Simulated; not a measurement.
Values are calculated unless marked as measured or tabulated.
The sulfur ion S3+, 13 electrons, occupied as [He] 2s2 2p5.5 3s2 3p1 3d0.5 (fractional occupations, a model configuration). Level of theory: scalar-relativistic Kohn-Sham, BLYP, spin-polarised, spherical densities, finite nucleus; open shells are filled with parallel spins first; Fermi nuclear charge, rms radius 3.2611 fm (a radial shooting solver on a logarithmic mesh with Libxc functionals).

Normalised radial functions P(r) = r R(r), r in bohr:

r,3p up,3d up
0.005747,0.0016,0.0000
0.006479,0.0020,0.0000
0.007364,0.0025,0.0000
0.008303,0.0031,0.0000
0.009362,0.0039,0.0000
0.01056,0.0050,0.0000
0.012,0.0063,0.0000
0.01353,0.0079,0.0000
0.01525,0.0099,0.0001
0.0172,0.0123,0.0001
0.01954,0.0156,0.0001
0.02204,0.0194,0.0001
0.02484,0.0241,0.0002
0.02801,0.0299,0.0003
0.03184,0.0374,0.0004
0.0359,0.0460,0.0006
0.04047,0.0564,0.0008
0.04563,0.0688,0.0012
0.05145,0.0835,0.0016
0.05848,0.1021,0.0023
0.06593,0.1224,0.0032
0.07434,0.1458,0.0044
0.08382,0.1723,0.0060
0.09526,0.2039,0.0083
0.1074,0.2363,0.0113
0.1211,0.2707,0.0152
0.1365,0.3063,0.0204
0.1552,0.3437,0.0277
0.175,0.3764,0.0366
0.1973,0.4042,0.0479
0.2224,0.4242,0.0622
0.2528,0.4332,0.0814
0.285,0.4262,0.1038
0.3214,0.4009,0.1308
0.3624,0.3544,0.1631
0.4118,0.2792,0.2039
0.4643,0.1842,0.2482
0.5236,0.0669,0.2984
0.5903,-0.0692,0.3539
0.6656,-0.2184,0.4139
0.7564,-0.3828,0.4810
0.8529,-0.5316,0.5446
0.9616,-0.6644,0.6059
1.084,-0.7705,0.6612
1.232,-0.8425,0.7077
1.389,-0.8634,0.7336
1.567,-0.8366,0.7375
1.766,-0.7663,0.7168
2.007,-0.6544,0.6672
2.263,-0.5296,0.5977
2.552,-0.4011,0.5115
2.877,-0.2828,0.4158
3.27,-0.1783,0.3126
3.687,-0.1055,0.2233
4.157,-0.0565,0.1478
4.687,-0.0270,0.0899
5.327,-0.0108,0.0478
6.007,-0.0039,0.0236
6.773,-0.0012,0.0104

3p up: eigenvalue -43.590 eV, 1 radial node at r = 0.556 bohr, <r> = 1.59 bohr, 90 % of the charge inside 2.40 bohr. 3d up: eigenvalue -26.466 eV, 0 radial nodes, <r> = 1.86 bohr, 90 % of the charge inside 2.93 bohr.

Empty levels of this run are not shown, since the potential may be unsettled where no density lies.

The run behind this took 0.27 s (wall time) on one thread (processor not recorded).
